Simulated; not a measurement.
Reaction (formal exchange of groups at a Ga–S bond): `C[S][GaH][Cl]` + `C#C[Se][SiH3]` → `[SiH3][Se][GaH][Cl]` + `C#CSC`

Program: an electronic-structure code. Geometries: PBE0-D4/def2-TZVP. ΔE: electronic, gas phase. CCSD(T)/CBS adds triple-zeta CCSD(T) − MP2 to the extrapolated MP2 energy (def2 sets, frozen cores). Functionals use def2-TZVPP. B3LYP here is the variant with VWN-RPA as its local correlation; programs differ in this. For Ga, Se outer-core shells are correlated without core-valence functions, which leaves a few kJ/mol of doubt a bond. Scalar relativity is left out up to krypton. One conformer a species, not always the lowest.

`C[S][GaH][Cl]`:

```xyz
8

C     0.554   -0.892    0.921
S     1.122    0.702    0.257
Ga   -0.464    1.296   -1.107
Cl   -2.099   -0.085   -1.335
H    -0.185   -1.355    0.270
H     1.426   -1.540    1.000
H     0.124   -0.742    1.910
H    -0.478    2.617   -1.917
```

`C#C[Se][SiH3]`:

```xyz
8

C     1.780    0.928    1.331
C     1.047   -0.004    1.120
Se   -0.047   -1.437    0.831
Si   -1.128   -0.444   -0.932
H     2.428    1.751    1.520
H    -1.798    0.797   -0.478
H    -0.159   -0.143   -2.012
H    -2.123   -1.449   -1.380
```

`[SiH3][Se][GaH][Cl]`:

```xyz
8

Si    1.529   -0.391    0.148
Se   -0.505   -1.376    0.498
Ga   -1.782    0.431   -0.163
Cl   -3.893    0.085   -0.047
H     1.338    0.992   -0.359
H     2.288   -1.188   -0.846
H     2.278   -0.357    1.428
H    -1.253    1.803   -0.658
```

`C#CSC`:

```xyz
8

C    -0.306    0.424   -2.214
C    -0.235   -0.276   -1.234
S    -0.151   -1.306    0.082
C     0.211   -0.130    1.405
H    -0.368    1.042   -3.077
H     1.158    0.374    1.217
H    -0.595    0.594    1.502
H     0.285   -0.721    2.319
```

| level | ΔE (eV) |
| --- | --- |
| LDA (SPW92) | -0.34 |
| ωB97M-V | -0.29 |
| B3LYP | -0.32 |
| r2SCAN0 | -0.36 |
| BHLYP | -0.34 |
| MP2/def2-SVP | -0.29 |
| MP2/def2-TZVPP | -0.27 |
| SCS-MP2/def2-TZVPP | -0.26 |

(1) What does CCSD(T)/CBS give? (Best estimate.)

Largest T1 diagnostic among the species: 0.012.

## Answers

(1) The program gave: -0.29 eV. The listed levels differ from it by -0.05, 0.00, -0.03, -0.07, -0.05, 0.00, 0.02, 0.03 eV.

Leaving LDA and LC-ωPBE aside and taking each functional with its dispersion term where it has one, the values, not all of them listed here, spread over 0.07 eV, from r2SCAN0-D4 to ωB97X-V. In def2-TZVPP, CCSD(T) changes the Hartree–Fock value by +0.08 eV (the triples alone add +0.01 eV) and MP2 changes it by +0.07 eV.

CCSD(T)/CBS has its own doubt, a few kJ/mol and more with outer-core shells, so smaller differences from it don't rank the levels.

Wall-clock times of runs on species here (8 atoms): LC-wPBE/def2-TZVPP single point (4 runs), 2.4 to 6 s each on 2 to 4 threads; CCSD(T)/def2-SVP single point (4 runs), 2 to 11 s each on 2 to 4 threads, plus one NVIDIA H100 GPU for one of the runs; wB97X-V/def2-TZVPP single point (4 runs), 7 to 17 s each on 2 to 4 threads; B97M-V/def2-TZVPP single point (4 runs), 9 to 15 s each on 2 to 4 threads; PBE0-D4/def2-TZVP relaxation (4 runs), 19 to 52 s each on 2 to 4 threads, plus one NVIDIA H100 GPU for one of the runs; PBE0-D4/def2-TZVP vibrational analysis (4 runs), 93 s to 3.1 min each on 2 to 4 threads, plus one NVIDIA H100 GPU for one of the runs. They ran on various AMD EPYC and Arm Neoverse processors (where recorded). Some hosts and some GPUs were shared with other jobs. The program was a development build.
